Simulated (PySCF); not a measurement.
Intended: CH$_{3}$O, charge -1, singlet, at a GFN2-xTB geometry (a state made from the parent by changing its charge) (when run as intended, its highest filled SCF level lies above zero, so its values depend strongly on the basis, on diffuse functions most of all), CAMB3LYP/def2-SVP (PySCF).

Here is a job for PySCF.
```python
from pyscf import gto, scf, dft

mol = gto.Mole()
mol.atom = '''
    C    -0.515159    0.063824    0.030430
    O     0.766394   -0.094950   -0.045270
    H    -0.980908   -0.097152    1.077038
    H    -0.910238    1.111269   -0.261107
    H    -1.149056   -0.637463   -0.636350
'''
mol.basis = 'def2-svp'
mol.charge = -1
mol.spin = 0
mol.verbose = 4
mol.build()

mf = dft.RKS(mol)
mf.xc = 'camb3lyp'
mf.omega = 0
mf.kernel()
```

What the program printed (banner, timings and long lists left out):

```
PySCF version 2.14.0

[INPUT] verbose = 4
[INPUT] num. atoms = 5
[INPUT] num. electrons = 18
[INPUT] charge = -1
[INPUT] spin (= nelec alpha-beta = 2S) = 0
[INPUT] symmetry False subgroup None
[INPUT] Mole.unit = angstrom
[INPUT] Symbol           X                Y                Z      unit          X                Y                Z       unit  Magmom
[INPUT]  1 C     -0.515159000000   0.063824000000   0.030430000000 AA   -0.973509420605   0.120609880174   0.057504365971 Bohr   0.0
[INPUT]  2 O      0.766394000000  -0.094950000000  -0.045270000000 AA    1.448274763510  -0.179429495527  -0.085547901659 Bohr   0.0
[INPUT]  3 H     -0.980908000000  -0.097152000000   1.077038000000 AA   -1.853647473395  -0.183590672454   2.035306845749 Bohr   0.0
[INPUT]  4 H     -0.910238000000   1.111269000000  -0.261107000000 AA   -1.720100528172   2.099994060719  -0.493420719207 Bohr   0.0
[INPUT]  5 H     -1.149056000000  -0.637463000000  -0.636350000000 AA   -2.171401141788  -1.204630484544  -1.202527219367 Bohr   0.0

nuclear repulsion = 34.8654024706975
number of shells = 21
number of NR pGTOs = 69
number of NR cGTOs = 43
basis = def2-svp
ecp = {}

******** <class 'pyscf.dft.rks.RKS'> ********
method = RKS
initial guess = minao
damping factor = 0
level_shift factor = 0
DIIS = <class 'pyscf.scf.diis.CDIIS'>
diis_start_cycle = 1
diis_space = 8
diis_damp = 0
SCF conv_tol = 1e-09
SCF conv_tol_grad = None
SCF max_cycles = 50
direct_scf = True
direct_scf_tol = 1e-13
XC library pyscf.dft.libxc version 7.1.2
    S. Lehtola, C. Steigemann, M. J. T. Oliveira, and M. A. L. Marques,  SoftwareX 7, 1–5 (2018)
XC functionals = camb3lyp
    T. Yanai, D. P. Tew, and N. C. Handy,  Chem. Phys. Lett. 393, 51 (2004)
radial grids:
    Treutler-Ahlrichs [JCP 102, 346 (1995); DOI:10.1063/1.469408] (M4) radial grids

becke partition: Becke, JCP 88, 2547 (1988); DOI:10.1063/1.454033
pruning grids: <function nwchem_prune>
grids dens level: 3
symmetrized grids: False
atomic radii adjust function: <function treutler_atomic_radii_adjust>
small_rho_cutoff = 0
Set gradient conv threshold to 3.16228e-05
Initial guess from minao.
tot grids = 57624
init E= -120.093790990051
  HOMO = -0.511931428837327  LUMO = 0.0178257933777024  gap/eV = 14.41543
cycle= 1 E= -120.078714459527  delta_E= 0.0151  |g|= 1.15  |ddm|= 2.13
  HOMO = 0.175785617734729  LUMO = 0.28997745293446  gap/eV = 3.10732
cycle= 2 E= -120.055754404372  delta_E= 0.023  |g|= 1.21  |ddm|=  2.8
  HOMO = -0.109014408863123  LUMO = 0.305210225106643  gap/eV = 11.27163
cycle= 3 E= -120.363974396383  delta_E= -0.308  |g|= 0.0926  |ddm|= 1.81
  HOMO = -0.122656169456082  LUMO = 0.296404945202089  gap/eV = 11.40323
cycle= 4 E= -120.365881910049  delta_E= -0.00191  |g|= 0.0356  |ddm|= 0.119
  HOMO = -0.117939974292194  LUMO = 0.300482357397921  gap/eV = 11.38585
cycle= 5 E= -120.366272071623  delta_E= -0.00039  |g|= 0.00644  |ddm|= 0.0373
  HOMO = -0.118383366904823  LUMO = 0.300766281419119  gap/eV = 11.40564
cycle= 6 E= -120.366293428536  delta_E= -2.14e-05  |g|= 0.00112  |ddm|= 0.0151
  HOMO = -0.118352623957207  LUMO = 0.300691615688415  gap/eV = 11.40277
cycle= 7 E= -120.366294204473  delta_E= -7.76e-07  |g|= 0.000175  |ddm|= 0.00288
  HOMO = -0.118356342380072  LUMO = 0.300711780838701  gap/eV = 11.40342
cycle= 8 E= -120.366294220972  delta_E= -1.65e-08  |g|= 2.53e-05  |ddm|= 0.000468
  HOMO = -0.118360265855612  LUMO = 0.300714205640662  gap/eV = 11.40360
cycle= 9 E= -120.366294221334  delta_E= -3.61e-10  |g|= 3.29e-06  |ddm|= 7.31e-05
  HOMO = -0.118359984994924  LUMO = 0.300714111451001  gap/eV = 11.40359
Extra cycle  E= -120.366294221339  delta_E= -5.43e-12  |g|= 9.34e-07  |ddm|= 5.92e-06
converged SCF energy = -120.366294221339
```

### Question
What went wrong, and how is it mended?

### Answer
mf.omega = 0 was set on a range-separated functional. The run ends without an error, but with the wrong result: -120.36629 Eh against -114.93425 Eh for the correct input (-5.43 Eh). Mend: drop the line.
```diff
 mf.xc = 'camb3lyp'
-mf.omega = 0
 mf.kernel()
```
